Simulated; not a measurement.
Family: H-ended Ge [110] rods of face-fused adamantane cages. Gas-phase values, no solvent. Each species was relaxed from one start; no search for lower structures was made at this level.

These are PBE0-D3(BJ)/def2-SVP // PBE-D3(BJ)/def2-SVP run with values and carry that method's errors. All candidates: neutral, multiplicity 1.

```json
{
 "dipole_moment": "0.00 D",
 "LUMO": "-0.72 eV",
 "HOMO–LUMO gap": "6.85 eV"
}
```

Problem. Which member has these values?
A) Ge10H16 rod of 1 cage
B) Ge14H20 rod of 2 cages
C) Ge18H24 rod of 3 cages

Solution. A, Ge10H16 rod of 1 cage. The others give Ge14H20 rod of 2 cages: 0.00 D, -0.83 eV, 6.22 eV; Ge18H24 rod of 3 cages: 0.06 D, -1.14 eV, 5.69 eV
